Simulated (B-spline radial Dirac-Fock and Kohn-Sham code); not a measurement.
# Magnetic form factor of the 6d shell of Ds

System: atomic darmstadtium in the configuration 1s2 2s2 2p6 3s2 3p6 3d10 4s2 4p6 4d10 4f14 5s2 5p6 5d10 5f14 6s2 6p6 6d8 7s1 7p1 (not the ground configuration).

The computed values come from a radial finite-basis atomic code: Dirac-Fock densities. ⟨j_K⟩ is the integral of the 6d radial density with the spherical Bessel function j_K(4πsr), s = sin θ/λ.

| s (Å⁻¹) | ⟨j0⟩ | ⟨j2⟩ | ⟨j4⟩ |
| --- | --- | --- | --- |
| 0 | 1.0000 | 0.0000 | 0.0000 |
| 0.05 | 0.9299 | 0.0276 | 0.0003 |
| 0.1 | 0.7492 | 0.0938 | 0.0046 |
| 0.15 | 0.5234 | 0.1643 | 0.0177 |
| 0.2 | 0.3130 | 0.2113 | 0.0398 |
| 0.25 | 0.1511 | 0.2254 | 0.0659 |
| 0.3 | 0.0450 | 0.2110 | 0.0897 |
| 0.35 | -0.0131 | 0.1783 | 0.1068 |
| 0.4 | -0.0363 | 0.1379 | 0.1151 |
| 0.45 | -0.0378 | 0.0977 | 0.1150 |
| 0.5 | -0.0278 | 0.0625 | 0.1080 |
| 0.6 | 0.0000 | 0.0146 | 0.0817 |
| 0.7 | 0.0188 | -0.0055 | 0.0512 |
| 0.8 | 0.0240 | -0.0077 | 0.0259 |
| 0.9 | 0.0202 | -0.0020 | 0.0090 |
| 1 | 0.0128 | 0.0049 | 0.0003 |
| 1.1 | 0.0057 | 0.0099 | -0.0025 |
| 1.2 | 0.0006 | 0.0121 | -0.0017 |
| 1.4 | -0.0028 | 0.0100 | 0.0034 |
| 1.6 | -0.0006 | 0.0048 | 0.0070 |

Radial moments of the shell: ⟨r²⟩ = 3.954, ⟨r⁴⟩ = 28.23, ⟨r⁶⟩ = 355.0 in powers of bohr.
